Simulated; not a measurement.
Reactions of `BCB(C)F`.

Computed with an electronic-structure code on PBE0-D4/def2-TZVP structures; ΔE is electronic, products minus reactants. CCSD(T)/CBS is the MP2 limit (def2-TZVPP, def2-QZVPP) plus CCSD(T) − MP2 in def2-TZVPP, frozen cores. This one scheme is used for every species. Elements past krypton have def2 core potentials. For I, Nb, Y outer-core shells are correlated without core-valence functions, which leaves a few kJ/mol of doubt a bond. One conformer a species, not always the lowest. Close contacts that the SMILES don't draw, and that count in the energies: I···B 2.50 Å in `BCI`.

**Question.** Order these by ΔE at CCSD(T)/CBS, lowest first. (Estimate.)
A. `BCB(C)F` + `[SiH3]C[SiH2]Cl` → `B[SiH2]C[SiH3]` + `CB(F)CCl`
B. `BCB(C)F` + `[OH][Y]([OH])[OH]` → `C[O][Y]([OH])[OH]` + `BCBF`
C. `BCB(C)F` + HI → `BCI` + `CBF`
D. `BCB(C)F` + H–F → `CB(F)F` + `BC`
E. `BCB(C)F` + `O[SiH3]` → `BCO[SiH3]` + `CBF`
F. `BCB(C)F` + `C=CCC` → `BC(=C)CC` + `CB(C)F`
G. `BCB(C)F` + `[CH3][Nb](=[O])([OH])[OH]` → `BCB(C)O` + `[CH3][Nb](=[O])([OH])[F]`
H. `BCB(C)F` + `[AlH3]` → `C[B](F)[AlH2]` + `BC`

**Answer.** D (-133.9 kJ/mol), G (-22.5 kJ/mol), F (-6.7 kJ/mol), C (+36.2 kJ/mol), H (+64.6 kJ/mol), B (+109.9 kJ/mol), E (+124.7 kJ/mol), A (+217.9 kJ/mol).

Largest T1 diagnostic: 0.022, for `[CH3][Nb](=[O])([OH])[OH]`.

Wall-clock times of runs on species here (2 to 14 atoms): PBE0-D4/def2-TZVPP single point (23 runs), 0.15 to 5.5 s each; CCSD(T)/def2-TZVPP single point (23 runs), 0.25 s to 5.2 min each. They ran on 2 to 4 threads of various AMD EPYC, Arm Neoverse and Intel Xeon processors (where recorded). Some hosts were shared with other jobs. The program was a development build.
